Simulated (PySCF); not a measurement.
A species of formula C3H9NSi has this rotational fingerprint, computed with PySCF 2.14.0, PBE0-D3(BJ)/def2-SVP geometry optimisation, gas phase:

| Property | Result |
| --- | --- |
| Rotational constants | A = 7950, B = 2215, C = 1808 MHz |
| Dipole components | \|μa\| = 1.92 D, \|μb\| = 1.36 D, \|μc\| = 0.01 D |
| Inertial defect | -12.25 u·Å² |
| κ | -0.87 |

Question: Which candidate fits, each taken in the one conformer that was computed?
A. `CC(C)=N[SiH3]`
B. `[CH2:1]=[CH:2][CH2:3][NH:4][SiH3:5]` with C1–C2–C3–N4 -125°, C2–C3–N4–Si5 -145°
C. `[SiH3:1][NH:2][CH:3]1[CH2:4][CH2:5]1` with Si1–N2–C3–C4 137°

Answer: A. It is CC(C)=N[SiH3], an asymmetric top. The candidates at the same level (rigid rotor, commonest isotopes):

| SMILES | A (MHz) | B (MHz) | C (MHz) | μa (D) | μb (D) | μc (D) | Δ (u·Å²) | point group | rotor |
| --- | --- | --- | --- | --- | --- | --- | --- | --- | --- |
| C=CCN[SiH3] | 19437 | 1440 | 1427 | 0.78 | 0.12 | 0.51 | -22.94 | C1 | near-prolate asymmetric top |
| [SiH3]NC1CC1 | 10910 | 2132 | 1957 | 0.71 | 0.77 | 0.30 | -25.09 | C1 | near-prolate asymmetric top |
| CC(C)=N[SiH3] | 7950 | 2215 | 1808 | 1.92 | 1.36 | 0.01 | -12.25 | near Cs | asymmetric top |

`[SiH3]NC1CC1` has A 37 % too high; `C=CCN[SiH3]` has A 144 % too high. No structure here is proved a minimum.

Cost: 3 timed runs behind this (PBE0-D3(BJ)/def2-SVP geometry optimisation; inputs of 14 atoms) needed 34 to 75 s of wall time each, on one thread of Arm Neoverse V1 or Arm Neoverse V2. The hosts were shared, so the times are rough.
